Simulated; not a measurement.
## One arrangement of a pair

The pair of F⁻ (SMILES [F-], atom 1) and CS$_{2}$ (SMILES S=C=S, atoms 2–4), both closed shells, in one local arrangement (a lower one may exist), relaxed at PBE0-D4/def2-TZVPD:

```xyz
4
angstrom
F -0.0104 -0.0721 -1.3695
S 0.1984 -1.4672 0.7587
C 0.0001 0.0004 0.0074
S -0.1880 1.5389 0.6034
```

Basis: def2-TZVPPD, with def2-QZVPPD for the basis limit; cores frozen in the correlated methods. B3LYP uses VWN-RPA correlation. Extrapolation: Hartree–Fock as exp(−7.88 √X), correlation as X^−2.97. Interaction energies count from these two fragments, frozen as in the pair, with the counterpoise correction; negative means bound.

Question: What is the interaction energy by CCSD(T) at an estimated basis limit (MP2 extrapolated from triple and quadruple zeta, plus CCSD(T) − MP2 in triple zeta)? (An estimate is asked for; the value comes from the calculation.)

Answer: Computed: -306.5 kJ/mol. Hartree–Fock alone gives -391.4 kJ/mol at the basis limit. It counts from the two fragments frozen as in the pair.

The same quantity by other methods in triple zeta, and each one's difference from that estimate:
```
   method  E_int (kJ/mol)  difference
   PBE-D4          -294.3        12.2
revPBE-D4          -280.5        26.0
  BLYP-D4          -259.1        47.5
r2SCAN-D4          -323.5       -16.9
   B97M-V          -324.0       -17.4
  PBE0-D4          -341.8       -35.3
 B3LYP-D4          -304.2         2.4
 HSE06-D4          -341.2       -34.7
  wB97X-V          -352.4       -45.8
  wB97M-V          -339.9       -33.4
   B2PLYP          -284.9        21.6
       HF          -389.1       -82.5
      MP2          -271.6        34.9
     CCSD          -315.0        -8.5
  CCSD(T)          -287.1        19.4
```
Differences are method less estimate.

Question: Which atoms make the shortest contact between the fragments?

Answer: F1 and C3, 1.38 Å apart.

Energy to bend the free fragments (PBE0-D4 minima) into their shapes in the pair, CCSD(T)/def2-TZVPPD: CS$_{2}$ 147.5 kJ/mol. This must be added to the interaction energy to get the binding energy from relaxed fragments.

Basis-set superposition shift (counterpoise-corrected less uncorrected): CCSD(T) 13.0; MP2 13.1; HF 0.4; PBE0-D4 0.7; wB97M-V 0.6 kJ/mol.

No T1 diagnostic of these runs exceeds 0.029. The restricted Hartree–Fock reference is unstable towards an unrestricted one at one or more of these structures.

For scale, one of the runs: CCSD(T)/def2-TZVPPD, 179 basis functions, launched by `dft run in.yaml --threads 2 --pin off --events-out ev --progress --plain --max-ram 5222MiB`. The run took 24 s on 2 CPU threads of an Intel Xeon Platinum 8259CL (shared host), with 1.2 GiB of host memory at its peak.
